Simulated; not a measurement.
Values are calculated unless marked as measured or tabulated.
Polarisability of the radium ion Ra3+, [Hg] 6p5, at imaginary frequency. Code: a radial shooting solver on a logarithmic mesh with Libxc functionals. Model: scalar-relativistic Kohn-Sham, exchange-only LDA, spin-polarised, spherical densities, finite nucleus; open shells are filled with parallel spins first (spin-orbit coupling, left out, can overturn this in heavy ions); Fermi nuclear charge, rms radius 5.7211 fm. Response by self-consistent Sternheimer equations with the Hartree and adiabatic exchange-only LDA kernel, the relativistic mass of each level held fixed and spin-orbit coupling left out.

w (hartree)  alpha1(iw) (bohr^3)
0.00266                    10.69
0.0143                     10.69
0.0360                     10.67
0.0697                     10.62
0.118                      10.50
0.186                      10.22
0.280                      9.692
0.413                      8.762
0.605                      7.345
0.892                      5.544
1.35                       3.709
2.12                       2.197
3.59                       1.120
6.94                      0.4317
17.5                      0.1021

Static values: alpha1 = 10.69 bohr^3 (1.584 angstrom^3; uncoupled 18.02). C6 = 83.62, triple-dipole C9 = 634.4 atomic units. One-pole (London) frequency 4 C6 / (3 alpha1^2) = 0.975 hartree, against 1.374 for minus the highest occupied eigenvalue.

The run behind this took 1.5 s on one thread (processor not recorded).
